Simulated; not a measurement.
The numbers below are computed, except where a source is named.
The berkelium ion Bk76+, configuration [Ar] 3d3. Level of theory: scalar-relativistic Kohn-Sham, PBE, spin-unpolarised, spherical densities, point nucleus (a radial shooting solver on a logarithmic mesh with Libxc functionals).

Unscreened Slater integrals over Kohn-Sham orbitals (cm^-1). Empty in this configuration: 4s.

| integral | value |
|---|---|
| F0(3d,3d) | 1649400 |
| F2(3d,3d) | 853720 |
| F4(3d,3d) | 552610 |
| F0(3d,3p) | 1536800 |
| F2(3d,3p) | 736640 |
| G1(3d,3p) | 783730 |
| G3(3d,3p) | 526150 |
| F0(3d,3s) | 1559800 |
| G2(3d,3s) | 651890 |
| F0(3d,2p) | 2084900 |
| F2(3d,2p) | 633110 |
| G1(3d,2p) | 599840 |
| G3(3d,2p) | 345100 |
| F0(3d,4s) | 977060 |
| G2(3d,4s) | 99259 |
| F0(3p,3p) | 1474400 |
| F2(3p,3p) | 732090 |
| F0(3p,3s) | 1490000 |
| G1(3p,3s) | 969970 |
| F0(3p,2p) | 1958200 |
| F2(3p,2p) | 503050 |
| G0(3p,2p) | 205130 |
| G2(3p,2p) | 226230 |
| F0(3p,4s) | 958090 |
| G1(3p,4s) | 103520 |
| F0(3s,3s) | 1509800 |
| F0(3s,2p) | 1968100 |
| G1(3s,2p) | 210320 |
| F0(3s,4s) | 962900 |
| G0(3s,4s) | 79625 |
| F0(2p,2p) | 4035000 |
| F2(2p,2p) | 1890600 |
| F0(2p,4s) | 1110500 |
| G1(2p,4s) | 63995 |
| F0(4s,4s) | 786660 |

Derived for the open shells (J is the average intra-shell exchange parameter used in DFT+U). 3d: Racah B = F2/49 - 5 F4/441 = 11160 cm^-1, C = 35 F4/441 = 43860 cm^-1, C/B = 3.93, F4/F2 = 0.647, J = (F2 + F4)/14 = 100500 cm^-1.

The calculation behind this took 0.08 s (wall time) on one thread (processor not recorded).
